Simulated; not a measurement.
Series: H-ended pieces of a thicker Si [110] nanowire. Isolated molecules, 0 K electronic values unless said otherwise. Each species was relaxed from one start; no search for lower structures was made at this level. All members: neutral, multiplicity 1. Level: PBE-D3(BJ)/def2-SVP.

| species | n (atoms other than H) | 1/n | HOMO–LUMO gap (eV) |
|---|---|---|---|
| Si68H68 piece of the [110] wire | 68 | 0.0147 | 2.88 |
| Si58H60 piece of the [110] wire | 58 | 0.0172 | withheld |
| Si48H52 piece of the [110] wire | 48 | 0.0208 | 3.30 |
| Si38H44 piece of the [110] wire | 38 | 0.0263 | 3.48 |
| Si26H32 piece of the [110] wire | 26 | 0.0385 | 4.03 |

Task: Fit HOMO–LUMO gap = a + b·x to the 4 complete rows by least squares, with x = 1/n. Give a, b and the rms residual, and predict the withheld value.

Result: Means of the 4 rows: x̄ = 0.025075, ȳ = 3.4225 eV. Σ(x − x̄)² = 0.00030765 and Σ(x − x̄)(y − ȳ) = 0.014378, so b = 46.735 and a = ȳ − b·x̄ = 2.251 eV. The rms residual is 0.049 eV. At x = 0.0172 the line gives 3.05 eV. The run for Si58H60 piece of the [110] wire gave 3.07 eV, so the line is off by 0.02 eV, within twice the rms residual.

Codes: unnamed code.
